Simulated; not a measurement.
Ts I, 117 electrons, occupied as [Rn] 5f14 6d10 7s1.5 7p5.5 (fractional occupations, a model configuration). Calculated with a radial shooting solver on a logarithmic mesh with Libxc functionals: scalar-relativistic Kohn-Sham, LDA (Slater exchange, Perdew-Wang correlation), spin-polarised, spherical densities, finite nucleus; open shells are filled with parallel spins first (spin-orbit coupling, left out, can overturn this in heavy ions); Fermi nuclear charge, rms radius 6.13 fm (estimated from 0.836 A^(1/3) + 0.57 fm).

Radial electron density D(r) = 4 pi r^2 rho(r):

| r (bohr) | D(r) (e/bohr) | spin D(r) |
|---|---|---|
| 0.000689 | 64.55 | 0.00229 |
| 0.0008086 | 74.83 | 0.00262 |
| 0.0009489 | 86.18 | 0.00296 |
| 0.001114 | 98.54 | 0.00332 |
| 0.001307 | 111.8 | 0.00367 |
| 0.001521 | 124.9 | 0.00398 |
| 0.001785 | 138.9 | 0.00426 |
| 0.002095 | 152.7 | 0.00445 |
| 0.002458 | 165.6 | 0.00454 |
| 0.002885 | 176.8 | 0.00448 |
| 0.003359 | 185.0 | 0.00425 |
| 0.003941 | 190.4 | 0.00382 |
| 0.004625 | 191.7 | 0.00323 |
| 0.005428 | 188.7 | 0.00252 |
| 0.006319 | 182.3 | 0.00187 |
| 0.007415 | 173.0 | 0.00139 |
| 0.008702 | 163.3 | 0.00139 |
| 0.01021 | 156.7 | 0.00214 |
| 0.01198 | 156.4 | 0.00382 |
| 0.01395 | 164.6 | 0.00621 |
| 0.01637 | 182.5 | 0.00913 |
| 0.01921 | 207.1 | 0.0115 |
| 0.02255 | 231.7 | 0.0122 |
| 0.02646 | 247.4 | 0.0101 |
| 0.0308 | 247.7 | 0.00573 |
| 0.03614 | 232.5 | 0.000594 |
| 0.04242 | 210.3 | -0.00149 |
| 0.04978 | 196.8 | 0.00259 |
| 0.05841 | 203.7 | 0.0119 |
| 0.068 | 226.4 | 0.0196 |
| 0.0798 | 247.6 | 0.0186 |
| 0.09365 | 243.9 | 0.00798 |
| 0.1099 | 213.2 | 0.000414 |
| 0.129 | 180.6 | 0.00993 |
| 0.1501 | 173.7 | 0.0290 |
| 0.1762 | 189.6 | 0.0338 |
| 0.2068 | 196.0 | 0.0136 |
| 0.2426 | 167.7 | 0.00275 |
| 0.2847 | 119.9 | 0.0328 |
| 0.3315 | 88.98 | 0.0664 |
| 0.389 | 83.55 | 0.0485 |
| 0.4565 | 86.70 | 0.00453 |
| 0.5357 | 78.60 | 0.0288 |
| 0.6286 | 60.66 | 0.117 |
| 0.7318 | 44.86 | 0.146 |
| 0.8588 | 34.08 | 0.0728 |
| 1.008 | 26.76 | 0.0130 |
| 1.183 | 20.15 | 0.105 |
| 1.377 | 14.42 | 0.313 |
| 1.616 | 9.773 | 0.513 |
| 1.896 | 6.697 | 0.578 |
| 2.225 | 4.716 | 0.505 |
| 2.611 | 3.295 | 0.363 |
| 3.04 | 2.211 | 0.227 |
| 3.567 | 1.301 | 0.116 |
| 4.186 | 0.6582 | 0.0490 |
| 4.912 | 0.2767 | 0.0160 |
| 5.765 | 0.09370 | 0.00372 |
| 6.711 | 0.02667 | 0.000538 |
| 7.876 | 0.005419 | -0.0000180 |
| 9.242 | 0.0008058 | -0.0000245 |

D(r) has 5 maxima, at r = 0.00448, 0.0287, 0.0851, 0.199, 0.453 bohr, and minima at 0.0112, 0.0514, 0.144, 0.374 bohr, inside which lie 1.76, 10.41, 30.25, 62.94 electrons.

Cost: the calculation behind this took 0.39 s (wall time) on one thread (processor not recorded).
